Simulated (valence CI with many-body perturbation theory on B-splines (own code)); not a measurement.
**Questions on Db⁴²⁺**

Calculated by relativistic CI+MBPT: three valence electrons over a frozen Dirac-Fock core [Kr] 4d10 4f14, a basis of 11 s, 11 p, 10 d, 8 f, 5 g, 2 h functions for each j, with the one-electron correlation potential Σ1 (screened to all orders), the two-electron term Σ2, the three-electron term Σ3, Breit, model QED; selected single and double excitations, second order for the rest, scaled by the run's own slope (own B-spline code, finite nucleus).

The last digits are not significant, and no measured levels were compared; by estimate large intervals hold to a few tenths of a per cent, small ones and those within an open d or f shell to about a per cent. The list stops below the first excitations out of the core. The start configuration was taken from a lighter ion of the sequence.

Levels are named by their leading jj configuration (3d3/2^4 stands for four electrons in 3d with j = 3/2), which in mixed levels can hold well under half, so a name can repeat and another be missing.

Rates and lifetimes use the calculated energies. Strong lines usually hold to 10 to 20 %, long lifetimes can be off by a factor of two.

Task: What is the ground level?

Result: (5s^2 5p1/2) J=1/2, composition 100 % 5s2 5p 2P°, g = 0.660.

Task: Among levels below 2535200 cm⁻¹, which E1 lines absorb most strongly from the ground level?

Result: to (5s 5p1/2 5p3/2) J=3/2 at 4.471 nm, f = 0.865; to (5s 5p1/2 5p3/2) J=1/2 at 4.460 nm, f = 0.655; to (5s 5p1/2^2) J=1/2 at 12.84 nm, f = 0.128.

Task: Where does the other parity begin?

Result: At (5s 5p1/2^2) J=1/2, 778560 cm⁻¹.

Task: What is the ionisation energy?

Result: 1783.9 eV.

Task: Name the longest-lived excited levels whose lifetime is computed, and their main decay.

Result: (5s^2 5p3/2) J=3/2 at 1422300 cm⁻¹ lives 11.5 ns, mostly by E1 to (5s 5p1/2^2) J=1/2.

Timing: the calculation behind this took 84 s of wall time on one thread of Arm Neoverse V2. The host was shared with other jobs.
